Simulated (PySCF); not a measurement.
Zero-point energy (kcal/mol) of eight boron compounds: PBE-D3(BJ) beside B3LYP-D3(BJ), computed with PySCF for isolated molecules in the bases named; differences from unrounded values. The eight are the first of their class met in an unordered collection, after screening for sound electronic states; none was chosen by its value. Each level has its own optimised geometry.

```tsv
molecule	basis	B3LYP-D3(BJ)
C2H5BO2, SMILES C=CB(O)O	def2-SVP	48.15
B(All)(F)(OH) (C3H6BFO), SMILES C(CB(F)O)=C	def2-SVP	58.00
BFH2Se2, SMILES FB([SeH])[SeH]	def2-SVP	14.68
B(H)(Cl)2(MeCN) (C2H4BCl2N), SMILES C(#N)C.ClBCl (of its parts, which are bonded in the computed structure), neutral, multiplicity 1	def2-SVP	39.63
C4H7B, SMILES CB(C)C#C	def2-SVP	59.85
CH₅BBrN, SMILES CB(N)Br	def2-SVP	43.09
B(H)2(OH)(MeCN) (C2H6BNO), SMILES OB.N#CC (of its parts, which are bonded in the computed structure), neutral, multiplicity 1	def2-SVP	51.90
CH₃BBr₂, SMILES CB(Br)Br	def2-SVP	26.13
```

Estimate the PBE-D3(BJ) values and say how PBE-D3(BJ) differs from B3LYP-D3(BJ) over the set. (The exact figures need the calculation; the answer reports its results.)


```tsv
molecule	PBE-D3(BJ)	difference
C2H5BO2, SMILES C=CB(O)O	46.84	-1.31
B(All)(F)(OH) (C3H6BFO), SMILES C(CB(F)O)=C	56.46	-1.53
BFH2Se2, SMILES FB([SeH])[SeH]	14.31	-0.38
B(H)(Cl)2(MeCN) (C2H4BCl2N), SMILES C(#N)C.ClBCl (of its parts, which are bonded in the computed structure), neutral, multiplicity 1	38.52	-1.10
C4H7B, SMILES CB(C)C#C	58.30	-1.56
CH₅BBrN, SMILES CB(N)Br	42.03	-1.06
B(H)2(OH)(MeCN) (C2H6BNO), SMILES OB.N#CC (of its parts, which are bonded in the computed structure), neutral, multiplicity 1	50.51	-1.40
CH₃BBr₂, SMILES CB(Br)Br	25.49	-0.64
```
PBE-D3(BJ) lies below B3LYP-D3(BJ) in 8 and above it in 0 of the eight; the mean signed difference is -1.12 and the largest -1.56 kcal/mol.
